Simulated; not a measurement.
Gas-phase electronic energies from the program, PBE0-D4/def2-TZVP geometries. CBS: MP2 limit from def2 TZ/QZ plus the TZ coupled-cluster correction, frozen cores. This one scheme is used for every species. DFT in def2-TZVPP. One conformer a species, not always the lowest.

Consider the ligand exchange at a B–C bond: `C=C(C)B(C)F` + NH₃ → `CB(N)F` + propene.

| level | ΔE (kJ/mol) | difference from CCSD(T)/CBS |
| --- | --- | --- |
| LDA (SPW92) | -112.1 | -6.4 |
| PBE-D4 | -105.5 | 0.2 |
| BLYP-D4 | -107.0 | -1.3 |
| B97M-V | -106.2 | -0.5 |
| PBE0-D4 | -108.0 | -2.3 |
| r2SCANh-D4 | -109.5 | -3.8 |
| PBE-QIDH | -110.4 | -4.7 |
| PBE0 | -112.3 | -6.6 |
| r2SCANh | -111.2 | -5.5 |
| r2SCAN0 | -112.6 | -6.9 |
| CAM-B3LYP | -118.6 | -12.9 |
| LC-ωPBE | -115.1 | -9.4 |
| MP2/def2-TZVPP | -106.1 | -0.4 |
| MP2/def2-QZVPP | -105.5 | 0.2 |
| SCS-MP2/def2-QZVPP | -108.0 | -2.3 |
| CCSD/CBS(def2) | -108.7 | -3.0 |
| CCSD(T)/CBS | -105.7 | 0 |

Task: What do rigid-rotor, harmonic-oscillator terms from PBE0-D4/def2-TZVP frequencies (298.15 K, 1 bar) make of the CCSD(T)/CBS value? (An estimate is asked.)

Result: the program gave: ΔZPE = +6.1 kJ/mol, ΔH = -103.6 kJ/mol, ΔS = -3 J/(mol·K), ΔG = -102.7 kJ/mol. Modes under 50 cm⁻¹ make the entropy rough.

Largest T1 diagnostic among the species: 0.011.

At CCSD(T), def2-SVP lies −13.3 kJ/mol from the extrapolated value and def2-TZVPP −0.9 kJ/mol. The D4 term adds +7.4 kJ/mol with B3LYP and +4.4 kJ/mol with PBE0; it sums over pairs of atoms, weighted by their polarisabilities, and B3LYP, whose exchange is more repulsive, gets the larger term.

B3LYP here is the variant with VWN-RPA as its local correlation; programs differ in this.

CCSD(T)/CBS has its own doubt, a few kJ/mol and more with outer-core shells, so smaller differences from it don't rank the levels.

Wall times of runs on species here (4 to 14 atoms): BLYP-D4/def2-TZVPP single point (4 runs), 0.46 to 2.6 s each on 2 to 4 threads; r2SCANh-D4/def2-TZVPP single point (4 runs), 1.2 to 5 s each on 2 to 4 threads; CCSD(T)/def2-TZVPP single point (4 runs), 1.6 s to 9.2 min each on 2 to 4 threads, plus one NVIDIA H100 GPU for one of the runs; PBE0-D4/def2-TZVP vibrational analysis (4 runs), 7.5 s to 4.3 min each on 2 to 4 threads. They ran on AMD EPYC 7R13 or Intel Xeon Platinum 8259CL (where recorded). Some hosts and some GPUs were shared, so the times are rough. The program was a development build.
